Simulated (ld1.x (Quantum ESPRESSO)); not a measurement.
# Cutoff test, H (Z = 1), PAW

| Property | Result |
| --- | --- |
| Element | H |
| Generator | ld1.x (Quantum ESPRESSO) 7.5 |
| Type | PAW |
| Functional | PBE |
| Relativity | scalar-relativistic |
| Frozen core | none |
| Valence charge | 1 |
| Reference configuration | 1s1 |
| Partial waves | 1s (bound): rcut 0.80, rcutus 0.95 bohr; 1s channel at 4.55 Ry: rcut 0.80, rcutus 0.95 bohr; 2p channel at -0.05 Ry: rcut 0.60, rcutus 0.80 bohr |
| Local potential | all-electron potential smoothed inside 0.75 bohr (lloc = -1) |
| Core correction | none |
| Augmentation charge | BG, radius 0.65 bohr |

The pseudo-atom Hamiltonian at the reference potential is diagonalised in spherical Bessel functions j_l(qr) that vanish at 20 bohr, with q² up to the cutoff. All-electron valence levels (Ry): 1s -0.4772.

Problem. How do the lowest levels (Ry) of each channel move with the cutoff, and are there ghosts?

Solution.

```tsv
cutoff (Ry)	s #1	s #2	p #1	d #1	d #2	f #1	f #2	Σ f·Δε (mRy)
8	-0.4282	0.0124	0.0294	0.0773	0.1847	0.1194	0.2591	48.9
12	-0.4518	0.0112	0.0294	0.0773	0.1847	0.1194	0.2591	25.4
18	-0.4669	0.0104	0.0294	0.0773	0.1847	0.1194	0.2591	10.2
30	-0.4749	0.0100	0.0294	0.0773	0.1847	0.1194	0.2591	2.3
40	-0.4767	0.0099	0.0294	0.0773	0.1847	0.1194	0.2591	0.5
50	-0.4771	0.0099	0.0294	0.0773	0.1847	0.1194	0.2591	0.1
400	-0.4772	0.0099	0.0294	0.0773	0.1847	0.1194	0.2591	0.0
```

Result: no extra level below or beside the all-electron valence levels (s, p, d, f tested); 10 mRy is reached at 21 Ry and 1 mRy at 40 Ry.

Cost: the calculation behind this took 0.39 s on one thread (processor not recorded).
